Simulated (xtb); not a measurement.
Here is a job for xtb: germane (GeH4) with two unpaired electrons, an excited triplet setting (the ground state is a closed-shell singlet), at a fixed geometry.
```
$ xtb mol.xyz --gfn 2 --uhf 2 --etemp 5000 --json

# file mol.xyz
5

Ge     0.00070000    -0.00520000     0.00070000
H     -0.60280000    -0.84850000    -1.05720000
H      0.55780000    -0.85190000     1.08020000
H     -1.03980000     0.88740000     0.56100000
H      1.08410000     0.81820000    -0.58470000
```

### Question
What does this run give for the dipole moment, partial charges in atom order, total energy (a free energy at this electronic temperature)?

### Answer

| Property | Value |
|---|---|
| dipole moment | 0.07 D |
| partial charges in atom order | Ge1 -0.06, H2 0.01, H3 0.01, H4 0.01, H5 0.01 |
| total energy (a free energy at this electronic temperature) | -3.6785 Eh |
